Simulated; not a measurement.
The gradient vanishes at this geometry of C2H6Ga (charge +1), reached from a start meant as [Ga(Me)2]+ (point group C1).

```xyz
9

Ga    -1.1164     0.2751     1.4401
C      0.9138     0.1119    -0.9631
H      1.6000    -0.6762    -0.5235
H      1.3099     1.0763    -0.6527
H      0.9808    -0.0790    -2.0376
C     -0.2465    -0.3807    -0.2964
H     -0.6888    -1.2550    -0.7865
H     -2.2924     1.2248     1.1022
H     -0.4604    -0.2972     2.7174
```
Charge +1, spin multiplicity 1.

Is this stationary point a minimum or a saddle point for B3LYP (VWN5)/def2-TZVP, restricted as run? Give the evidence from the Hessian.

Minimum. Modes (cm⁻¹): 175, 203, 207, 299, 406, 554, 601, 674, 865, 1004, 1215, 1250, 1295, 1347, 1513, 2027, 2060, 2742, 3051, 3072, 3152. Another start of this set ends 290.5 kJ/mol lower at this level (the intended structure, SMILES [CH3][Ga+][CH3]; D3).
